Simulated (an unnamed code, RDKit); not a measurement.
CH2O (SMILES C=O) and GeH4 (SMILES [GeH4]) are pulled apart as rigid monomers along the line of their centres of mass, from the B3LYP-D3(BJ)/def2-TZVP minimum. Starting geometry (charge 0, multiplicity 1):
| atom | x (Å) | y (Å) | z (Å) |
|---|---|---|---|
| C | 0.3917 | -0.2763 | -0.1906 |
| O | 0.8273 | 0.5195 | 0.5945 |
| H | -0.2521 | -1.1179 | 0.1281 |
| H | 0.6116 | -0.2092 | -1.2728 |
| Ge | -0.1477 | -0.2065 | 3.6193 |
| H | -0.7140 | -1.1814 | 2.5733 |
| H | -0.6343 | 1.2172 | 3.3264 |
| H | 1.3840 | -0.2666 | 3.6158 |
| H | -0.6654 | -0.6411 | 5.0037 |

Interaction energies with rigid monomers; basis-set methods are counterpoise corrected unless marked otherwise.

Cores are frozen in the correlated methods. Filled d and f shells under p-block atoms count as core.

The values were computed with the unnamed code (Gaussian orbitals); RDKit for the force fields. Values without a source in brackets are computed.

| O2···Ge5 (Å) | UFF (meV) | HF/aug-cc-pVDZ (meV) | PBE0/def2-TZVPPD (meV) | SCS-MP2/aug-cc-pVTZ (meV) | CCSD(T)/aug-cc-pVDZ (meV) |
|---|---|---|---|---|---|
| 2.94 | 147.3 | 86.6 | -0.7 | -17.9 | -23.1 |
| 3.26 | -12.3 | -1.2 | -39.1 | -60.1 | -68.6 |
| 3.74 | -31.5 | -22.8 | (withheld) | -48.7 | -55.6 |
| 4.55 | -14.8 | -12.9 | -13.2 | (withheld) | -23.0 |
| 5.85 | -3.9 | -4.0 | -2.8 | -5.3 | -5.9 |

Q: What belongs in the gaps?

A: 
- 3.74, PBE0/def2-TZVPPD (meV): -33.5
- 4.55, SCS-MP2/aug-cc-pVTZ (meV): -20.3

The unnamed code is a program for electronic structure.
